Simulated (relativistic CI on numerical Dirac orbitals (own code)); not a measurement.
## Level scheme of Fm⁵⁺

Method of calculation: Dirac-Coulomb-Breit CI, separate exchange-only KLI orbitals for each configuration, model QED, valence Slater integrals scaled by 0.8 (own radial code, finite nucleus).

Configuration list (outside the closed core [Rn]): 5f⁹.

The lowest level is 5f⁹ ⁶H°15/2, with 62 % of that term; Hund's rules for 5f⁹ give ⁶H° with J = 15/2, in agreement.

| No. | Configuration | Term | J | E (cm⁻¹) | % | Next component (%) | jj configuration (%) |
| --- | --- | --- | --- | --- | --- | --- | --- |
| 1 | 5f⁹ | ⁶H° | 15/2 | 0.0 | 62 | 29 ⁴I° | 5f7/2^3 (70) |
| 2 | 5f⁹ | ⁴F° | 9/2 | 8000.2 | 42 | 22 ⁶F° | 5f7/2^3 (79) |
| 3 | 5f⁹ | ⁶F° | 11/2 | 8763.4 | 35 | 34 ⁴G° | 5f7/2^3 (65) |
| 4 | 5f⁹ | ⁶H° | 13/2 | 11390.4 | 78 | 16 ⁴I° | 5f5/2^5 5f7/2^4 (78) |
| 5 | 5f⁹ | ⁴D° | 3/2 | 14478.0 | 32 | 22 ²P° | 5f7/2^3 (83) |
| 6 | 5f⁹ | ⁶F° | 11/2 | 16049.4 | 40 | 34 ⁶H° | 5f5/2^5 5f7/2^4 (70) |
| 7 | 5f⁹ | ⁶H° | 9/2 | 17648.9 | 40 | 25 ⁶F° | 5f5/2^5 5f7/2^4 (74) |
| 8 | 5f⁹ | ⁶F° | 7/2 | 18047.4 | 55 | 25 ⁴F° | 5f5/2^5 5f7/2^4 (72) |
| 9 | 5f⁹ | ²K° | 15/2 | 18520.4 | 25 | 24 ⁶H° | 5f5/2^5 5f7/2^4 (63) |
| 10 | 5f⁹ | ⁶H° | 7/2 | 18997.8 | 40 | 30 ⁴G° | 5f5/2^5 5f7/2^4 (46) |
| 11 | 5f⁹ | ⁶H° | 5/2 | 19672.4 | 21 | 20 ⁴G° | 5f7/2^3 (46) |
| 12 | 5f⁹ | ⁶F° | 5/2 | 22106.4 | 45 | 22 ⁴D° | 5f5/2^5 5f7/2^4 (69) |
| 13 | 5f⁹ | ⁶F° | 1/2 | 22201.4 | 45 | 43 ⁴D° | 5f5/2^5 5f7/2^4 (83) |
| 14 | 5f⁹ | ⁴K° | 17/2 | 24302.7 | 47 | 25 ⁴L° | 5f5/2^5 5f7/2^4 (99) |
| 15 | 5f⁹ | ⁴M° | 21/2 | 25424.9 | 71 | 25 ²N° | 5f5/2^5 5f7/2^4 (90) |
| 16 | 5f⁹ | ⁴L° | 19/2 | 25996.4 | 52 | 26 ⁴M° | 5f5/2^5 5f7/2^4 (93) |
| 17 | 5f⁹ | ⁴P° | 5/2 | 27575.4 | 34 | 25 ⁶P° | 5f5/2^5 5f7/2^4 (53) |
| 18 | 5f⁹ | ⁴I° | 13/2 | 28244.5 | 26 | 23 ⁴K° | 5f5/2^5 5f7/2^4 (80) |
| 19 | 5f⁹ | ⁶H° | 11/2 | 29026.9 | 43 | 21 ⁴G° | 5f5/2^4 5f7/2^5 (62) |
| 20 | 5f⁹ | ⁶H° | 9/2 | 29151.7 | 30 | 28 ⁶F° | 5f5/2^4 5f7/2^5 (45) |
| 21 | 5f⁹ | ⁶F° | 3/2 | 30053.1 | 35 | 28 ⁴P° | 5f5/2^5 5f7/2^4 (55) |
| 22 | 5f⁹ | ⁴I° | 11/2 | 30367.6 | 27 | 27 ⁴G° | 5f5/2^5 5f7/2^4 (68) |
| 23 | 5f⁹ | ⁴D° | 7/2 | 30435.2 | 33 | 26 ⁶P° | 5f5/2^5 5f7/2^4 (45) |
| 24 | 5f⁹ | ⁴F° | 9/2 | 32290.7 | 36 | 14 ²H° | 5f5/2^5 5f7/2^4 (51) |
| 25 | 5f⁹ | ⁴K° | 15/2 | 33075.8 | 26 | 23 ²K° | 5f5/2^5 5f7/2^4 (76) |
| 26 | 5f⁹ | ⁴I° | 9/2 | 34049.7 | 28 | 27 ²H° | 5f5/2^5 5f7/2^4 (78) |
| 27 | 5f⁹ | ⁴F° | 3/2 | 35012.1 | 44 | 25 ²D° | 5f5/2^5 5f7/2^4 (64) |
| 28 | 5f⁹ | ⁴G° | 7/2 | 35384.8 | 35 | 17 ⁴H° | 5f5/2^5 5f7/2^4 (72) |
| 29 | 5f⁹ | ⁴I° | 15/2 | 35946.3 | 33 | 23 ⁴M° | 5f5/2^4 5f7/2^5 (80) |
| 30 | 5f⁹ | ⁴F° | 5/2 | 36179.3 | 35 | 27 ⁴G° | 5f5/2^5 5f7/2^4 (60) |
| 31 | 5f⁹ | ⁴H° | 11/2 | 36983.1 | 37 | 25 ⁴G° | 5f5/2^5 5f7/2^4 (58) |
| 32 | 5f⁹ | ²F° | 5/2 | 37540.4 | 24 | 23 ⁴D° | 5f5/2^4 5f7/2^5 (50) |
| 33 | 5f⁹ | ²F° | 7/2 | 37682.0 | 43 | 25 ⁶F° | 5f5/2^4 5f7/2^5 (60) |
| 34 | 5f⁹ | ⁴H° | 13/2 | 37712.8 | 28 | 22 ²I° | 5f5/2^4 5f7/2^5 (48) |
| 35 | 5f⁹ | ²D° | 3/2 | 38429.0 | 28 | 20 ²P° | 5f5/2^5 5f7/2^4 (55) |
| 36 | 5f⁹ | ⁴M° | 17/2 | 38433.1 | 54 | 30 ⁴K° | 5f5/2^4 5f7/2^5 (83) |
| 37 | 5f⁹ | ⁴M° | 19/2 | 39750.6 | 66 | 21 ⁴L° | 5f5/2^4 5f7/2^5 (93) |
| 38 | 5f⁹ | ⁴K° | 13/2 | 40301.7 | 28 | 26 ⁴H° | 5f5/2^5 5f7/2^4 (63) |
| 39 | 5f⁹ | ⁴L° | 17/2 | 40311.4 | 49 | 23 ²L° | 5f5/2^4 5f7/2^5 (65) |
| 40 | 5f⁹ | ⁴P° | 1/2 | 40662.4 | 62 | 27 ⁶F° | 5f5/2^4 5f7/2^5 (72) |
| 41 | 5f⁹ | ⁶P° | 5/2 | 40843.0 | 32 | 19 ⁶H° | 5f5/2^4 5f7/2^5 (56) |
| 42 | 5f⁹ | ⁶P° | 7/2 | 40892.9 | 45 | 20 ⁴F° | 5f5/2^4 5f7/2^5 (62) |
| 43 | 5f⁹ | ⁴G° | 11/2 | 41421.4 | 26 | 24 ⁴I° | 5f5/2^4 5f7/2^5 (60) |
| 44 | 5f⁹ | ⁴G° | 9/2 | 42625.8 | 27 | 22 ⁴H° | 5f5/2^5 5f7/2^4 (46) |
| 45 | 5f⁹ | ⁴L° | 13/2 | 43660.2 | 42 | 25 ⁴I° | 5f5/2^4 5f7/2^5 (64) |

Energies count from the lowest computed level; ° marks odd parity. Filled j subshells are mostly left out of the jj labels.

The mean weight of the leading LS term, summed over parents, in these 45 levels is 40 %, and that of the leading jj configuration (from the same eigenvectors) 67 %, so jj coupling describes them better and the LS labels are nominal.

One configuration and one scale for all Slater integrals: terms of lower spin can come out thousands of cm⁻¹ low, and their order can be wrong.

LS names give the leading component of a level, which can be under half, so a name can repeat, a term be missing and a line seem to break the LS rules.

Cost: the run behind this needed 0.41 s on one thread (processor not recorded).
